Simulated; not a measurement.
`[F][GeH2][C](F)(F)F` → `FC(F)F` + `[F][GeH]` at 700 K and 1 bar (germylene formation by 1,1-elimination).

Gas-phase electronic energies from the program, PBE0-D4/def2-TZVP geometries. CCSD(T)/CBS adds triple-zeta CCSD(T) − MP2 to the extrapolated MP2 energy (def2 sets, frozen cores). This one scheme is used for every species. For Ge outer-core shells are correlated without core-valence functions, which leaves a few kJ/mol of doubt a bond. Scalar relativity is left out up to krypton.

```json
{"species": "`[F][GeH2][C](F)(F)F`", "CCSD(T)/CBS energy (Eh)": "-2514.55457", "H − E (kJ/mol)": "158.7", "S (J/(mol·K))": "470.4"}
{"species": "`FC(F)F`", "CCSD(T)/CBS energy (Eh)": "-338.02896", "H − E (kJ/mol)": "105.5", "S (J/(mol·K))": "315.2"}
{"species": "`[F][GeH]`", "CCSD(T)/CBS energy (Eh)": "-2176.50038", "H − E (kJ/mol)": "48.7", "S (J/(mol·K))": "290.8"}
```

H − E and S are ideal-gas, rigid-rotor, harmonic terms from PBE0-D4/def2-TZVP. 1 Eh = 2625.50 kJ/mol, R = 8.31446 J/(mol·K).

Problem. By hand: ΔE, ΔH, ΔS and ΔG.

Solution. ΔE = (-338.02896) + (-2176.50038) − (-2514.55457) = 0.02523 Eh = 66.2 kJ/mol. Δ(H − E) = 105.5 + 48.7 − 158.7 = -4.5, so ΔH = 61.7 kJ/mol. ΔS = 315.2 + 290.8 − 470.4 = 135.6 J/(mol·K). ΔG = 61.7 − 700 × (135.6)/1000 = -33.2 kJ/mol.

Problem. By hand: the equilibrium constant, and the temperature at which ΔG would vanish if ΔH and ΔS stayed fixed.

Solution. log₁₀ K = −ΔG/(RT ln 10) = 2.5. ΔG = 0 at ΔH/ΔS = 455 K.

The number of gas molecules changes by +1, which sets the sign of ΔS. A doubt of 5 kJ/mol in ΔE shifts log₁₀ K by 0.4 here. Modes under 60 cm⁻¹, often nearly free rotors, make the harmonic entropy too high. These are equilibria of isolated gas molecules and say nothing of rates. Largest T1 diagnostic: 0.014 (customary marks: 0.02 for closed shells, 0.045 for open ones).

Wall-clock times of runs on species here (3 to 8 atoms): PBE0-D4/def2-TZVP relaxation (3 runs), 3.8 to 29 s each; PBE0-D4/def2-TZVP vibrational analysis (3 runs), 11 s to 2.3 min each. They ran on 2 to 4 threads of Arm Neoverse V1 or Arm Neoverse V2 (where recorded). Some hosts were shared with other jobs. The program was a development build.
